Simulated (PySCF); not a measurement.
An unknown is described by computed data only.

Elements present: C, F, H and O. Monoisotopic mass: 158.0543 u.

| Property | Result |
| --- | --- |
| 13C NMR | chemical shifts (computed TMS as zero) by class: 150.0 (1 C), 146.3 (1 C), 143.4 (1 C), 141.6 (1 C), 129.6 (1 C), 110.9 (1 C), 69.5 (1 C), 59.4 (1 C) ppm [GIAO PBE0/pcSseg-1] |
| 1H NMR | chemical shifts (computed TMS as zero) by class: 6.25 (1 H), 5.90 (1 H), 5.78 (1 H), 4.05 (2 H), 3.44 (3 H) ppm [GIAO PBE0/pcSseg-1] |
| UV, first state | lowest singlet excitation: 3.08 eV (403 nm, f = 0.005) [TDDFT B3LYP/def2-SVPD] |
| Rotational structure | rotational constants A, B, C: 2.044, 0.652, 0.498 GHz [PBE0-D3(BJ)/def2-SVP] |
| Couplings | largest of the computed one-bond spin–spin couplings (means over like bonds): 19F–13C -342.5, 19F–13C -338.9, 13C–1H +192.8, 13C–1H +172.8, 13C–1H +171.9, 13C–1H +145.5 (×3), 13C–1H +143.7 (×2) Hz [B3LYP/pcJ-1, spin–dipole term left out for some pairs] |
| Dipole | 2.13 D [B3LYP/def2-SVPD] |
| NMR, other nuclei | isotropic shieldings of nuclei other than C and H, by class: 323 (1 O), 337 (1 F), 352 (1 F) ppm [GIAO PBE0/pcSseg-1] |
| UV, strongest line | among the 10 lowest singlet transitions: S3 at 5.27 eV (235 nm, f = 0.337) [TDDFT B3LYP/def2-SVPD] |

The electronic properties come from PySCF, for the isolated species, density fitting. Levels stand in brackets. NMR shifts are as computed; neighbouring signals can stand in another order in a measured spectrum. Isolated species at its PBE0-D3(BJ)/def2-SVP geometry (one conformer only). NMR classes are plain means over equivalent atoms (diastereotopic ones count apart unless rotation or inversion swaps them), as if these changed places fast.

Question: Which formula fits the mass and the elements?

Answer: C8H8F2O (calculated 158.0543). No other formula that holds each of these elements comes within 0.0003 u with a fitting electron parity and a possible valence count.

Question: Propose a structure and show how it fits.

Answer: Numbering: `[CH2:1]=[C:2]1[CH:3]=[C:4]([CH2:5][O:6][CH3:7])[C:8]([F:9])=[C:10]1[F:11]`. Its formula, C8H8F2O, gives 4 degrees of unsaturation: 1 ring and 3 π bonds in the structure found. 8 carbons fall into 8 classes; from least to most shielded: vinylic C–F carbon [C8] (150.0 ppm), fully substituted alkene carbon [C2] (146.3 ppm), fully substituted alkene carbon [C4] (143.4 ppm), vinylic C–F carbon [C10] (141.6 ppm), terminal =CH2 carbon [C1] (129.6 ppm), alkene CH carbon [C3] (110.9 ppm), chain sp3 carbon bound to oxygen [C5] (69.5 ppm), methoxy carbon [C7] (59.4 ppm). Hydrogen classes from least to most shielded: 1 H on a terminal =CH2 carbon, C1 (6.25 ppm), 1 H on a terminal =CH2 carbon, C1 (5.90 ppm), 1 H on an alkene CH carbon, C3 (5.78 ppm), 2 H on an sp3 carbon bound to oxygen, C5 (4.05 ppm), 3 H on a methoxy carbon, C7 (3.44 ppm, a mean of values up to 0.6 ppm apart in this geometry). The other shieldings belong to: 323 ppm, ether oxygen [O6]; 337 ppm, vinyl fluorine [F9]; 352 ppm, vinyl fluorine [F11]. The couplings run between: -342.5 Hz, vinyl fluorine [F9] and vinylic C–F carbon [C8]; -338.9 Hz, vinyl fluorine [F11] and vinylic C–F carbon [C10]; +192.8 Hz, alkene CH carbon [C3] and its hydrogen; +172.8 Hz, terminal =CH2 carbon [C1] and its hydrogen; +171.9 Hz, terminal =CH2 carbon [C1] and its hydrogen; +145.5 Hz, methoxy carbon [C7] and its hydrogen (with 2 like pairs); +143.7 Hz, sp3 carbon bound to oxygen [C5] and its hydrogen (with 1 like pair). S1 is mainly HOMO→LUMO (weight 0.99); the largest Löwdin shares of the orbital it empties are 0.24 on the alkene CH carbon, 0.22 on a vinylic C–F carbon, 0.15 on a vinylic C–F carbon and 0.14 on a fully substituted alkene carbon, of the orbital it fills 0.29 on the terminal =CH2 carbon, 0.14 on a fully substituted alkene carbon, 0.13 on a fully substituted alkene carbon and 0.10 on a vinylic C–F carbon. By its constants the optimised geometry is an asymmetric top. Structure: `C1(C(=C)C=C(COC)C=1F)F`. Computed isomers that give other values at the same levels: `FC(F)OC1=CC=CC12CC2` (smallest rotational constant: 0.613 GHz; this holds for the one conformer computed); `C=C(C)[C@@]1(F)CC(=O)C=C1F` (rotational constant A: 1.608 GHz; this holds for the one conformer computed). The assignments are read from this structure; whether some other isomer fits the data as well wasn't checked.

Conformer computed: `[CH2:1]=[C:2]1[CH:3]=[C:4]([CH2:5][O:6][CH3:7])[C:8]([F:9])=[C:10]1[F:11]`: C3–C4–C5–O6 -1°, C4–C5–O6–C7 179°.

One-bond C–F couplings are unscaled; at this level they come out some 30 % too large in size.

Wall-clock times with 19 atoms in the input: PBE0/pcSseg-1 NMR shielding, 28 s on 2 threads; TDDFT B3LYP/def2-SVPD, 48 s on 2 threads; B3LYP/pcJ-1 indirect spin-spin coupling, 68 s on 2 threads; PBE0-D3(BJ)/def2-SVP geometry optimisation (3 runs), 87 s to 5 min each on 1 to 2 threads. They ran on Intel Xeon 6975P-C (where recorded). This isn't a like-for-like benchmark. Some hosts were shared, so the times are rough.
